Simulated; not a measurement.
copper atom (Cu), doublet.

Input for the program:
Input:
```yaml
crystal:
  periodic: [false, false, false]
  atoms:
    - {symbol: Cu, position_ang: [0.00000000, 0.00000000, 0.00000000]}
basis:
  gaussian:
    orbitals: aug-cc-pVDZ
hamiltonian:
  xc: b3lyp
magnetization: {spin_polarized: true, initial_magnetization: 1}
```

Task: What number of basis functions does the program with B3LYP/aug-cc-pVDZ give?

Result: 59

Task: Predict the total energy from B3LYP/aug-cc-pVDZ.

Result: -1640.5790 Eh

Task: What is the computed <S^2> (B3LYP/aug-cc-pVDZ)?

Result: 0.751
